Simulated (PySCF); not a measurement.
These 3 structures share the formula C4H8FNSi2. Method: PBE0-D3(BJ)/def2-SVP geometry optimisation, gas phase (PySCF 2.14.0). One conformer each; no zero-point energy, no entropy. No frequencies were run at this level. Point groups hold within 0.08 Å.

Question: Order them by energy at this level, lowest first, and give relative energies in kJ/mol.
A. `[CH:1]#[C:2][Si@@H:3]1[CH2:4][C@@H:5]([F:6])[SiH2:7][NH:8]1` with C2–Si3–C4–C5 -87°, Si3–C4–C5–F6 -164°, C4–C5–Si7–N8 31°, C5–Si7–N8–Si3 -9°
B. `[N:1]#[C:2][Si@@H:3]1[SiH2:4][CH2:5][CH2:6][C@H:7]1[F:8]` with C2–Si3–Si4–C5 -108°, Si3–Si4–C5–C6 25°, Si4–C5–C6–C7 -52°, C5–C6–C7–F8 -61°
C. `[N:1]#[C:2][C@@H:3]1[CH2:4][SiH2:5][SiH2:6][C@@H:7]1[F:8]` with C2–C3–C4–Si5 -178°, C3–C4–Si5–Si6 24°, C4–Si5–Si6–C7 3°, Si5–Si6–C7–F8 86°

Answer: B (0.0), A (8.3), C (44.2).

Neighbours about 10 kJ/mol apart or less (N#C[Si@@H]1[SiH2]CC[C@H]1F and C#C[Si@@H]1C[C@@H](F)[SiH2]N1) can change places with a better method, another conformer or zero-point energy.

```csv
SMILES,E (Eh),E rel (kJ/mol),dipole (D),point group,"A, B, C (MHz)"
N#C[Si@@H]1[SiH2]CC[C@H]1F,-889.81933,0.0,3.00,C1,"1815, 1152, 915.5"
C#C[Si@@H]1C[C@@H](F)[SiH2]N1,-889.81618,8.3,2.23,C1,"2303, 957.9, 816.7"
N#C[C@@H]1C[SiH2][SiH2][C@@H]1F,-889.80250,44.2,4.18,C1,"2266, 1060, 844.8"
```

Question: How do the relative energies change in single points at wB97X-D/def2-SVPD (no added dispersion term) on the same geometries?

Answer: 
```json
{"SMILES": "N#C[Si@@H]1[SiH2]CC[C@H]1F", "PBE0-D3(BJ)/def2-SVP (kJ/mol)": "0.0", "wB97X-D/def2-SVPD (kJ/mol)": "7.2", "shift": "+7.2"}
{"SMILES": "C#C[Si@@H]1C[C@@H](F)[SiH2]N1", "PBE0-D3(BJ)/def2-SVP (kJ/mol)": "8.3", "wB97X-D/def2-SVPD (kJ/mol)": "0.0", "shift": "-8.3"}
{"SMILES": "N#C[C@@H]1C[SiH2][SiH2][C@@H]1F", "PBE0-D3(BJ)/def2-SVP (kJ/mol)": "44.2", "wB97X-D/def2-SVPD (kJ/mol)": "58.6", "shift": "+14.4"}
```

Each column counts from its own lowest isomer. C#C[Si@@H]1C[C@@H](F)[SiH2]N1 becomes the lowest; the largest shift is 14.4 kJ/mol.

Question: As an exercise, what shares would exp(−E/RT) give at 2000 K from these electronic energies alone (no entropy, no degeneracies)?

Answer: RT = 16.629 kJ/mol: N#C[Si@@H]1[SiH2]CC[C@H]1F 59.6 %, C#C[Si@@H]1C[C@@H](F)[SiH2]N1 36.3 %, N#C[C@@H]1C[SiH2][SiH2][C@@H]1F 4.2 %.

Wall time of the runs with 16 atoms in the input: TDDFT wB97X-D/def2-SVPD (3 runs), 39 to 88 s each; PBE0-D3(BJ)/def2-SVP geometry optimisation (3 runs), 72 s to 1.7 min each. They ran on one thread of Intel Xeon Platinum 8488C (where recorded). The times give a sense of scale, and aren't a controlled comparison. Some hosts were shared, so the times are rough.
